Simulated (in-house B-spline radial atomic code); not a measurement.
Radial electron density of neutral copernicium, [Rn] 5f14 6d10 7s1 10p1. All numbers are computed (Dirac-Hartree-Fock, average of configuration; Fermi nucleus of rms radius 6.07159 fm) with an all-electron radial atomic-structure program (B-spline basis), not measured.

Columns: r (bohr), 4πr²n(r) (electrons per bohr), bar.

```
0.000179    9.464 ##
0.000238    14.07 ###
0.000317    20.41 ####
0.000423    29.02 ######
0.000563    40.35 ########
0.000751    55.19 ###########
   0.001    73.84 ##############
 0.00133    96.46 ###################
 0.00178    123.2 ########################
 0.00237    151.1 #############################
 0.00316    177.5 ##################################
 0.00421    196.9 ######################################
 0.00561      204 ########################################
 0.00747    196.5 ######################################
 0.00996    179.9 ###################################
  0.0133    169.4 #################################
  0.0177    181.3 ###################################
  0.0236    211.4 #########################################
  0.0314      227 ############################################
  0.0419    205.8 ########################################
  0.0558    188.4 #####################################
  0.0744    217.3 ##########################################
  0.0991    225.2 ############################################
   0.132    172.4 #################################
   0.176    167.8 #################################
   0.235    173.8 ##################################
   0.313      104 ####################
   0.417    73.23 ##############
   0.556    71.79 ##############
    0.74    46.22 #########
   0.987    26.62 #####
    1.32    16.17 ###
    1.75    8.564 ##
    2.34    3.407 #
    3.11   0.9517 
    4.15   0.1499 
    5.53   0.0122 
    7.37 0.008949 
    9.82 0.009622 
    13.1 0.002136 
    17.4  0.01718 
    23.3 0.006539 
      31  0.02139 
    41.3  0.04068 
      55 0.007885 
    73.4 0.0001696 
    97.8 2.747e-07 
     130 1.72e-11
```

On this grid the curve has 7 maxima, near 0.00561, 0.0314, 0.0991, 0.235, 9.82, 17.4, 41.3 bohr.

The 7s1/2 radial function P(r) = rR(r), positive near the nucleus, with its small component Q(r) (sign convention: Q ≈ (P' + κP/r)/2c):

```
r (bohr)          P           Q
0.000179    0.02159   -0.008416
0.000317    0.03081    -0.01416
0.000563     0.0423    -0.02109
   0.001    0.05558    -0.02942
 0.00178     0.0682    -0.03874
 0.00316    0.07316    -0.04697
 0.00561    0.05679    -0.04942
 0.00996   0.002473    -0.03818
  0.0177   -0.07894   -0.008013
  0.0314   -0.08804      0.0245
  0.0558    0.07778     0.01641
  0.0991    0.08931    -0.01899
   0.176    -0.1955      0.0032
   0.313     0.2044    0.006294
   0.556    -0.1148   -0.008668
   0.987    -0.2025    0.006224
    1.75     0.6972   0.0001207
    3.11     0.5039   -0.001745
    5.53    0.06891  -0.0002819
    9.82  0.0007888  -3.571e-06
```

Cost: the calculation behind this took 5.7 s (wall time) on one thread (processor not recorded).
